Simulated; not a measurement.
Values are calculated unless marked as measured or tabulated.
Bk III, configuration [Rn] 5f9. Level of theory: Dirac Kohn-Sham, RPBE, spin-unpolarised, spherical densities, point nucleus; open shells are shared between the two j in proportion to 2j + 1 (a radial shooting solver on a logarithmic mesh with Libxc functionals).

Normalised radial functions P(r) = r R(r) (large component), r in bohr:

r,6s1/2
0.0005156,0.0536
0.0008007,0.0705
0.001253,0.0913
0.001946,0.1135
0.003021,0.1333
0.004691,0.1410
0.007342,0.1197
0.0114,0.0501
0.0177,-0.0720
0.02771,-0.1932
0.04302,-0.1643
0.0668,0.1026
0.1037,0.2897
0.1623,-0.1071
0.2521,-0.3759
0.3914,0.3528
0.6126,0.3483
0.9512,-0.8070
1.477,-0.9246
2.293,-0.3031
3.589,-0.0285
5.573,-0.0005

6s1/2: eigenvalue -68.192 eV, 5 radial nodes at r = 0.0139, 0.0581, 0.150, 0.328, 0.703 bohr, <r> = 1.33 bohr, 90 % of the charge inside 1.89 bohr.

Run time: the run behind this took 0.17 s of wall time on one thread (processor not recorded).
